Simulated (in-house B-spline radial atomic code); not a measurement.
**Binding energies in Fm LXVIII (Fm67+)**

NIST's tabulated ground configuration is [Ar] 3d10 4s2 4p3; each binding energy is the energy of the ion with one electron taken from that subshell, relaxed, less that of the parent. Computed with a B-spline radial code for spherical atoms: Dirac-Hartree-Fock, average of configuration, Fermi nucleus of rms radius 5.88517 fm. Energies include first-order Breit, QED and recoil terms.

```tsv
subshell	X-ray name	binding energy (eV)	-ε (eV)	relaxation (eV)
1s	K	146340	147400.2	67.0
2s	L1	31938.3	32109.7	24.7
3s	M1	11346.4	11385.9	5.0
3d3/2	M4	8901.1	8920.6	6.2
3d5/2	M5	8624.7	8639.7	5.5
4s	N1	5514.1	5526.6	0.6
4p	N2,3	5006.2	5014.6	0.6
```

Relaxation = -ε minus the binding energy without Breit, QED and recoil terms.

(1) What does it cost to remove both a 3d3/2 and a 4s electron?

(2) What does it cost to remove two 1s electrons?

## Answers

(1) 14531 eV, which is 115.7 eV more than the two single binding energies together.

(2) 295170 eV, which is 2486 eV more than the two single binding energies together.

Timing: 17 timed runs behind this took 0.65 to 1.1 s of wall time each (median 0.72 s), on one thread (processor not recorded).
